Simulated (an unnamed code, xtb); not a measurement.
Pulling on the Si1–H2 bond in H3NSi (SMILES N[SiH]) (multiplicity 1 held, fragments rigid). Energies count from the point at 1.530 Å.
Geometry at that point (charge 0, multiplicity 1):
```json
[
 {"atom": "Si", "x (Å)": "-0.2447", "y (Å)": "0.3910", "z (Å)": "0.5100"},
 {"atom": "H", "x (Å)": "-0.5860", "y (Å)": "1.4739", "z (Å)": "-0.5153"},
 {"atom": "N", "x (Å)": "0.3978", "y (Å)": "-0.6896", "z (Å)": "-0.6544"},
 {"atom": "H", "x (Å)": "0.4631", "y (Å)": "-0.5284", "z (Å)": "-1.6484"},
 {"atom": "H", "x (Å)": "0.7649", "y (Å)": "-1.5931", "z (Å)": "-0.3951"}
]
```

R- and RO- levels are restricted; in cc, def2 and unpolarised 6-31G sets they are followed outwards from rest. U- levels take the lowest unrestricted solution at each point, which mixes spins at long bonds. Active spaces are followed from a long bond inwards. Curves can end on different states.

Frozen-core correlation.

Run with the unnamed code (Gaussian orbitals); xtb for the GFN methods.  The GFN methods have no spin term and hold the electronic entropy of 300 K.

| level | energy at R = 4.895 Å (eV) |
|---|---|
| GFN2-xTB | 3.234 |
| R-HF/cc-pV(D+d)Z | 6.234 |
| R-MP2/cc-pV(D+d)Z | 4.707 |
| U-CCSD/cc-pV(D+d)Z | 3.268 |
| R-CCSDT/cc-pV(D+d)Z | 3.292 |
| R-CCSDT(Q)/cc-pV(D+d)Z | 3.262 |
| CASSCF(2,2)/cc-pV(D+d)Z | … |
| FIC-MRCISD on CASSCF(2,2)/cc-pV(D+d)Z | 3.248 |
| FIC-MRCISD+Q on CASSCF(2,2)/cc-pV(D+d)Z | 3.270 |

### Question
Fill in the missing entries.

### Answer

- CASSCF(2,2)/cc-pV(D+d)Z, energy at R = 4.895 Å (eV): 3.023

Doubts at one or more of the structures used: a restricted determinant that unrestricted orbitals would lower (R-HF/cc-pV(D+d)Z, R-MP2/cc-pV(D+d)Z, R-CCSDT/cc-pV(D+d)Z, R-CCSDT(Q)/cc-pV(D+d)Z); a spin-contaminated determinant (U-CCSD/cc-pV(D+d)Z); other coupled-cluster roots lie near (R-CCSDT/cc-pV(D+d)Z, R-CCSDT(Q)/cc-pV(D+d)Z); T1 above 0.05 (R-CCSDT/cc-pV(D+d)Z, R-CCSDT(Q)/cc-pV(D+d)Z).

The unnamed code is a quantum-chemistry and plane-wave program.
